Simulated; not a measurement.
Species: adamantane-like cage (HSi)3(ethylSi)O6 (charge 0, multiplicity 1).

Calculation: B3LYP-D3(BJ)/def2-SVP. No frequencies were computed at this level.

Input:
```yaml
crystal:
  periodic: [false, false, false]
  atoms:
    - { symbol: Si, position_ang: [0.489907, 0.103621, 0.151665] }
    - { symbol: Si, position_ang: [0.354965, -2.064498, -1.580347] }
    - { symbol: Si, position_ang: [-1.46934, 0.008793, -1.819293] }
    - { symbol: Si, position_ang: [-1.60566, -1.713722, 0.347476] }
    - { symbol: O, position_ang: [1.285686, -1.04501, -0.711018] }
    - { symbol: O, position_ang: [-0.436813, 0.913932, -0.934599] }
    - { symbol: O, position_ang: [-0.566007, -0.710531, 1.10972] }
    - { symbol: O, position_ang: [-2.402251, -0.793822, -0.743639] }
    - { symbol: O, position_ang: [-0.682596, -2.747456, -0.518037] }
    - { symbol: O, position_ang: [-0.554452, -1.124147, -2.560366] }
    - { symbol: H, position_ang: [1.12177, -3.029726, -2.300706] }
    - { symbol: H, position_ang: [-2.233862, 0.792631, -2.73601] }
    - { symbol: H, position_ang: [-2.484172, -2.381343, 1.253954] }
    - { symbol: C, position_ang: [1.636771, 1.222521, 1.109372] }
    - { symbol: C, position_ang: [0.88939, 2.363786, 1.783818] }
    - { symbol: H, position_ang: [2.389085, 1.625435, 0.436634] }
    - { symbol: H, position_ang: [2.164521, 0.638831, 1.858843] }
    - { symbol: H, position_ang: [1.578832, 3.006653, 2.328138] }
    - { symbol: H, position_ang: [0.368475, 2.961827, 1.041957] }
    - { symbol: H, position_ang: [0.155652, 1.972124, 2.482236] }
basis:
  gaussian: { orbitals: def2-svp }
hamiltonian:
  xc: b3lyp
  dispersion: d3bj
relax:
  max_steps: 150
```

Output:

```
Functional definition: B3LYP
2262 factors; integrals over basis functions are off by at most 3.3e-4 eV
mean field evaluation 1: about -45966.6690 eV, gradient 1.2e2 eV
mean field evaluation 2: about -45940.9001 eV, gradient 1.7e2 eV
mean field evaluation 4: about -45992.2738 eV, gradient 5.1e0 eV
mean field evaluation 8: about -45992.3463 eV, gradient 6.7e-2 eV
mean field evaluation 16: about -45992.3464 eV, gradient 3.2e-5 eV
mean field -45992.34635451 eV, -1690.1875537964 hartree, gradient 3.2e-5 eV, S^2 0.000000; 0 other end points of the search recorded, 0 dependent functions left out
reference -45992.34670199 eV, -1690.1875665659 hartree; 62, 62 occupied and 162, 162 virtual orbitals, 2262 factors
relax step   1: F+E_penalty+E_count = -45993.79916772 eV  Δ(F+E_penalty+E_count) = +0.000e0 eV  max|allowed force component| = 1.995e0 eV/Å  Δτ_max = 0.0000 Å  (27 SCF iters, accepted)
these checks for a lower state are left out or cut short: starts, cluster_reference, orbital_swaps, neighbouring_geometries, increment
2262 factors; integrals over basis functions are off by at most 3.3e-4 eV
mean field -45992.74162664 eV, -1690.2020797791 hartree, gradient 7.1e-5 eV, S^2 0.000000; 0 other end points of the search recorded, 0 dependent functions left out
reference -45992.74197737 eV, -1690.2020926681 hartree; 62, 62 occupied and 162, 162 virtual orbitals, 2262 factors
relax step   2: F+E_penalty+E_count = -45994.17638512 eV  Δ(F+E_penalty+E_count) = -3.772e-1 eV  max|allowed force component| = 9.396e-1 eV/Å  Δτ_max = 0.0641 Å  (27 SCF iters, accepted)
these checks for a lower state are left out or cut short: starts, cluster_reference, orbital_swaps, neighbouring_geometries, increment
2262 factors; integrals over basis functions are off by at most 3.3e-4 eV
mean field -45992.86947581 eV, -1690.2067781493 hartree, gradient 6.3e-5 eV, S^2 0.000000; 0 other end points of the search recorded, 0 dependent functions left out
reference -45992.86982850 eV, -1690.2067911104 hartree; 62, 62 occupied and 162, 162 virtual orbitals, 2262 factors
relax step   3: F+E_penalty+E_count = -45994.28872373 eV  Δ(F+E_penalty+E_count) = -1.123e-1 eV  max|allowed force component| = 1.198e-1 eV/Å  Δτ_max = 0.0388 Å  (26 SCF iters, accepted)
these checks for a lower state are left out or cut short: starts, cluster_reference, orbital_swaps, neighbouring_geometries, increment
2262 factors; integrals over basis functions are off by at most 3.3e-4 eV
mean field -45992.87098390 eV, -1690.2068335707 hartree, gradient 6.0e-5 eV, S^2 0.000000; 0 other end points of the search recorded, 0 dependent functions left out
reference -45992.87133656 eV, -1690.2068465305 hartree; 62, 62 occupied and 162, 162 virtual orbitals, 2262 factors
relax step   4: F+E_penalty+E_count = -45994.29012674 eV  Δ(F+E_penalty+E_count) = -1.403e-3 eV  max|allowed force component| = 3.063e-2 eV/Å  Δτ_max = 0.0186 Å  (27 SCF iters, accepted)
these checks for a lower state are left out or cut short: starts, cluster_reference, orbital_swaps, neighbouring_geometries, increment
2262 factors; integrals over basis functions are off by at most 3.3e-4 eV
mean field evaluation 32: about -45992.8543 eV, gradient 7.0e-1 eV
mean field -45992.87164314 eV, -1690.2068577972 hartree, gradient 6.0e-5 eV, S^2 0.000000; 0 other end points of the search recorded, 0 dependent functions left out
reference -45992.87199582 eV, -1690.2068707580 hartree; 62, 62 occupied and 162, 162 virtual orbitals, 2262 factors
relax step   5: F+E_penalty+E_count = -45994.29047148 eV  Δ(F+E_penalty+E_count) = -3.447e-4 eV  max|allowed force component| = 4.168e-3 eV/Å  Δτ_max = 0.0163 Å  (26 SCF iters, accepted)
these checks for a lower state are left out or cut short: starts, cluster_reference, orbital_swaps, neighbouring_geometries, increment
2262 factors; integrals over basis functions are off by at most 3.3e-4 eV
mean field -45992.87197859 eV, -1690.2068701250 hartree, gradient 6.0e-5 eV, S^2 0.000000; 0 other end points of the search recorded, 0 dependent functions left out
reference -45992.87233121 eV, -1690.2068830836 hartree; 62, 62 occupied and 162, 162 virtual orbitals, 2262 factors
relax step   6: F+E_penalty+E_count = -45994.29060554 eV  Δ(F+E_penalty+E_count) = -1.341e-4 eV  max|allowed force component| = 1.052e-2 eV/Å  Δτ_max = 0.0193 Å  (27 SCF iters, accepted)
these checks for a lower state are left out or cut short: starts, cluster_reference, orbital_swaps, neighbouring_geometries, increment
2262 factors; integrals over basis functions are off by at most 3.3e-4 eV
mean field -45992.87233850 eV, -1690.2068833514 hartree, gradient 6.1e-5 eV, S^2 0.000000; 0 other end points of the search recorded, 0 dependent functions left out
reference -45992.87269088 eV, -1690.2068963009 hartree; 62, 62 occupied and 162, 162 virtual orbitals, 2262 factors
relax step   7: F+E_penalty+E_count = -45994.29075684 eV  Δ(F+E_penalty+E_count) = -1.513e-4 eV  max|allowed force component| = 1.997e-2 eV/Å  Δτ_max = 0.0387 Å  (26 SCF iters, accepted)
these checks for a lower state are left out or cut short: starts, cluster_reference, orbital_swaps, neighbouring_geometries, increment
2262 factors; integrals over basis functions are off by at most 3.3e-4 eV
mean field -45992.87230896 eV, -1690.2068822657 hartree, gradient 2.2e-5 eV, S^2 0.000000; 0 other end points of the search recorded, 0 dependent functions left out
reference -45992.87266123 eV, -1690.2068952113 hartree; 62, 62 occupied and 162, 162 virtual orbitals, 2262 factors
relax step   8: F+E_penalty+E_count = -45994.29080901 eV  Δ(F+E_penalty+E_count) = -5.217e-5 eV  max|allowed force component| = 1.347e-2 eV/Å  Δτ_max = 0.0129 Å  (23 SCF iters, accepted)
these checks for a lower state are left out or cut short: starts, cluster_reference, orbital_swaps, neighbouring_geometries, increment
2262 factors; integrals over basis functions are off by at most 3.3e-4 eV
mean field -45992.87220731 eV, -1690.2068785303 hartree, gradient 2.1e-5 eV, S^2 0.000000; 0 other end points of the search recorded, 0 dependent functions left out
reference -45992.87255948 eV, -1690.2068914721 hartree; 62, 62 occupied and 162, 162 virtual orbitals, 2262 factors
relax step   9: F+E_penalty+E_count = -45994.29083744 eV  Δ(F+E_penalty+E_count) = -2.842e-5 eV  max|allowed force component| = 3.739e-3 eV/Å  Δτ_max = 0.0119 Å  (22 SCF iters, accepted)
2262 factors; integrals over basis functions are off by at most 3.3e-4 eV
mean field evaluation 64: about -45992.7837 eV, gradient 5.7e0 eV
mean field -45992.87220731 eV, -1690.2068785303 hartree, gradient 2.1e-5 eV, S^2 0.000000; 1 other end points of the search recorded, 0 dependent functions left out
reference -45992.87255948 eV, -1690.2068914721 hartree; 62, 62 occupied and 162, 162 virtual orbitals, 2262 factors
Total energy: -45994.29118960 eV, -1690.2590251674 hartree
Atom 0 at     0.539193     0.143828     0.148017 Å, force     0.000031     0.001248     0.000989 eV/Å
Atom 1 at     0.375633    -2.130660    -1.593689 Å, force    -0.000752    -0.001406    -0.001329 eV/Å
Atom 2 at    -1.481871     0.021021    -1.888881 Å, force    -0.001308     0.000355    -0.000822 eV/Å
Atom 3 at    -1.645805    -1.705520     0.381209 Å, force    -0.001246    -0.000710     0.000564 eV/Å
Atom 4 at     1.324601    -1.067235    -0.716318 Å, force    -0.000330     0.002636     0.001643 eV/Å
Atom 5 at    -0.411627     0.941434    -0.991601 Å, force    -0.000139    -0.000976    -0.001107 eV/Å
Atom 6 at    -0.564693    -0.669810     1.126975 Å, force     0.000107    -0.001433    -0.000559 eV/Å
Atom 7 at    -2.440064    -0.777252    -0.767668 Å, force     0.001104     0.000344    -0.000106 eV/Å
Atom 8 at    -0.704800    -2.785672    -0.491114 Å, force     0.000008     0.001370    -0.000195 eV/Å
Atom 9 at    -0.551741    -1.173220    -2.611221 Å, force     0.001123    -0.000842     0.001574 eV/Å
Atom 10 at     1.153163    -3.144956    -2.308891 Å, force    -0.000334     0.000215    -0.000132 eV/Å
Atom 11 at    -2.257571     0.805585    -2.852137 Å, force     0.000201     0.000186     0.000326 eV/Å
Atom 12 at    -2.558676    -2.365373     1.317356 Å, force     0.000266     0.000027    -0.000015 eV/Å
Atom 13 at     1.652391     1.270740     1.085577 Å, force     0.003139     0.002323     0.002912 eV/Å
Atom 14 at     0.888493     2.357511     1.858359 Å, force    -0.003739    -0.002962    -0.003591 eV/Å
Atom 15 at     2.358535     1.716481     0.363914 Å, force    -0.001427    -0.001006     0.002439 eV/Å
Atom 16 at     2.258199     0.648585     1.766787 Å, force    -0.001063     0.001735    -0.002284 eV/Å
Atom 17 at     1.578112     3.016011     2.408662 Å, force     0.001128    -0.000670    -0.000519 eV/Å
Atom 18 at     0.294482     2.986147     1.176701 Å, force     0.001400    -0.001533     0.002341 eV/Å
Atom 19 at     0.193949     1.912254     2.587763 Å, force     0.001832     0.001097    -0.002131 eV/Å
Dipole moment:     0.146215     0.164740     0.135864 e Å
```

Cost: around 5 core-minutes (rough).
